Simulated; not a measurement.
Results of a calculation; reference values are marked as such.
All-electron atom: Rb3+ in [Ar] 3d10 4s2 4p4.

Code: a radial shooting solver on a logarithmic mesh with Libxc functionals. Model: Dirac Kohn-Sham, PBE, spin-unpolarised, spherical densities, finite nucleus; open shells fill j = l - 1/2 first; Fermi nuclear charge, rms radius 4.2036 fm.

Energy parts (eV):
total: -81057.487
kinetic: 83369.808
electron-nucleus: -194544.673
Hartree: 32831.805
exchange-correlation: -2714.427

Orbitals (lengths in bohr, moments of r in powers of bohr; r(90%) holds 90 % of the orbital's charge):
orbital  occ.  eigenvalue (eV)      <r>  r(90%)
1s1/2       2        -15064.02  0.04029  0.0721
2s1/2       2        -2042.984   0.1775   0.275
2p1/2       2        -1856.349   0.1523   0.249
2p3/2       4        -1795.555   0.1563   0.255
3s1/2       2        -333.2923   0.5101   0.758
3p1/2       2        -266.4016   0.5112   0.778
3p3/2       4        -257.2575   0.5216   0.793
3d3/2       4        -140.2192   0.5216   0.849
3d5/2       6        -138.6634   0.5254   0.855
4s1/2       2         -63.9460    1.392    2.03
4p1/2       2         -47.3992    1.555    2.30
4p3/2       2         -46.3229    1.582    2.34
4d3/2       0         -23.4481    2.196    3.35
4d5/2       0         -23.3463    2.206    3.36
5s1/2       0         -21.1341    3.237    4.59

The highest occupied level is 4p3/2 at -46.323 eV. The density falls to 0.001 e/bohr^3 at r = 3.21 bohr. The electron density at the nucleus is 5.495e+04 e/bohr^3. Summed over all electrons, <r^2> = 21.70 bohr^2, which gives a Langevin (diamagnetic) susceptibility term of -17.2 x 10^-6 cm^3/mol. For comparison, the ionisation energy in NIST's Atomic Spectra Database is 52.2 eV (semi-empirical). In exact Kohn-Sham theory the highest level is minus the ionisation energy, but local and semilocal functionals leave it too shallow, through self-interaction and a potential that decays too fast; potentials with the right tail come closer.

Beside tabulated values, note that spin-unpolarised runs miss the spin-polarisation part of the exchange energy of open shells.

Run time: the calculation behind this took 0.15 s of wall time on one thread (processor not recorded).
